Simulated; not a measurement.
Results of a calculation; reference values are marked as such.
Dispersion coefficients C6 (hartree bohr^6) between ground-configuration atoms and ions, from the Casimir-Polder integral (3/pi) of alpha_A(iw) alpha_B(iw). Level of theory: scalar-relativistic Kohn-Sham, PBE, spin-unpolarised, spherical densities, finite nucleus; Fermi nuclear charge, rms radius of each element as measured or else 0.836 A^(1/3) + 0.57 fm (a radial shooting solver on a logarithmic mesh with Libxc functionals). Response by self-consistent Sternheimer equations with the Hartree and adiabatic LDA kernel, the relativistic mass of each level held fixed and spin-orbit coupling left out. For heavy and open-shell atoms this level of theory can miss by tens of per cent.

| C6 | Cl | Bh+ | Br3+ | Pt+ | Hs |
|---|---|---|---|---|---|
| Cl | 100.5 |  |  |  |  |
| Bh+ | 186.4 | 348.4 |  |  |  |
| Br3+ | 46.74 | 86.66 | 22.79 |  |  |
| Pt+ | 109.6 | 204.4 | 52.61 | 122.6 |  |
| Hs | 241.7 | 453.2 | 110.5 | 262.6 | 593.9 |

Static polarisabilities (bohr^3): Cl ([Ne] 3s2 3p5) 15.86, Bh+ ([Rn] 5f14 6d4 7s2) 32.08, Br3+ ([Ar] 3d10 4s2 4p2) 5.981, Pt+ ([Xe] 4f14 5d9) 16.33, Hs ([Rn] 5f14 6d6 7s2) 47.10. The combination rule 2 Ca Cb / ((alpha_b/alpha_a) Ca + (alpha_a/alpha_b) Cb) gives 110.7 for Pt+-Cl, against 109.6 from the integral.

Time and hardware: 5 timed runs behind this needed 0.26 to 1.4 s of wall time each (median 0.86 s), on one thread (processor not recorded).
